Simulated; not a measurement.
Someone meant to run SVWN5/STO-3G on C₄H₁₆Ga₂N₂, singlet, geometry from GFN2-xTB (such geometries of metal compounds can be far from the true shape).

The program was given this input:
Input:
```yaml
crystal:
  periodic: [false, false, false]
  atoms:
    - {symbol: Ga, position_ang: [1.48602766, -0.02870464, 0.00277676]}
    - {symbol: Ga, position_ang: [-1.48602811, 0.02870452, -0.00252355]}
    - {symbol: N, position_ang: [0.02735221, 1.41668289, 0.00722239]}
    - {symbol: H, position_ang: [0.04076898, 2.03652069, -0.80235586]}
    - {symbol: H, position_ang: [0.03768029, 2.02679436, 0.82422060]}
    - {symbol: C, position_ang: [2.29678491, -0.04527347, 1.85729481]}
    - {symbol: H, position_ang: [2.90717867, -0.93629458, 2.02914745]}
    - {symbol: H, position_ang: [1.50838124, -0.03041697, 2.61620418]}
    - {symbol: H, position_ang: [2.94112821, 0.82134301, 2.03000868]}
    - {symbol: C, position_ang: [2.28608292, -0.04324711, -1.85631290]}
    - {symbol: H, position_ang: [2.89525504, -0.93410565, -2.03310112]}
    - {symbol: H, position_ang: [2.92920581, 0.82359563, -2.03223986]}
    - {symbol: H, position_ang: [1.49282297, -0.02755555, -2.61019969]}
    - {symbol: N, position_ang: [-0.02737561, -1.41668884, 0.00583406]}
    - {symbol: H, position_ang: [-0.03788947, -2.03578903, -0.80435127]}
    - {symbol: H, position_ang: [-0.04063103, -2.02754412, 0.82223400]}
    - {symbol: C, position_ang: [-2.30342741, 0.04358567, 1.84909087]}
    - {symbol: H, position_ang: [-2.94838423, -0.82318670, 2.01870474]}
    - {symbol: H, position_ang: [-2.91443469, 0.93445089, 2.01956597]}
    - {symbol: H, position_ang: [-1.51774898, 0.02803671, 2.61080744]}
    - {symbol: C, position_ang: [-2.27941464, 0.04494146, -1.86445493]}
    - {symbol: H, position_ang: [-2.92190140, -0.82173964, -2.04347534]}
    - {symbol: H, position_ang: [-1.48345757, 0.02993521, -2.61550753]}
    - {symbol: H, position_ang: [-2.88795063, 0.93596164, -2.04261408]}
basis:
  gaussian:
    orbitals: STO-3G
hamiltonian:
  xc: {name: SVWNN5}
```

The log (banner, timings and long lists left out):

```
Error: YAML parse error: error: line 32 column 7: hamiltonian.xc: no functional is named "SVWNN5"; the names, which are not case-sensitive, are SVWN5, SPW92, PBE, PBE0, PBEsol, revPBE, revPBE0, RPBE, rPW86-PBE, HSE06, wPBEh, LC-wPBE, HISS, HF, BLYP, B3LYP, B3LYP5, BHLYP, CAM-B3LYP, r2SCAN, r2SCANh, r2SCAN0, r2SCAN50, B97, wB97, wB97X, wB97X-V, B97M-V, wB97M-V, B2PLYP, B2GP-PLYP, PBE0-DH, PBE-QIDH
  --> <input>:32:7
   |
30 |     orbitals: STO-3G
31 | hamiltonian:
32 |   xc: {name: SVWNN5}
   |       ^ hamiltonian.xc: no functional is named "SVWNN5"; the names, which are not case-sensitive, are SVWN5, SPW92, PBE, PBE0, PBEsol, revPBE, revPBE0, RPBE, rPW86-PBE, HSE06, wPBEh, LC-wPBE, HISS, HF, BLYP, B3LYP, B3LYP5, BHLYP, CAM-B3LYP, r2SCAN, r2SCANh, r2SCAN0, r2SCAN50, B97, wB97, wB97X, wB97X-V, B97M-V, wB97M-V, B2PLYP, B2GP-PLYP, PBE0-DH, PBE-QIDH
```

Q: What went wrong, and how is it mended?

A: The functional is misspelt as SVWNN5. The program stops before any SCF cycle: `Error: YAML parse error: error: line 32 column 7: hamiltonian.xc: no functional is named "SVWNN5"; the names, which are not case-sensitive, are SVWN5, SPW92, PBE, PBE0, PBEsol, revPBE, revPBE0, RPBE, rPW86-PBE, HSE06, wPBEh, LC-wPBE, HISS, HF, BLYP, B3LYP, B3L`. Mend: type SVWN5.
Input:
```diff
 hamiltonian:
-  xc: {name: SVWNN5}
+  xc: {name: SVWN5}
```
The mended run converges to -4063.95324 Eh.
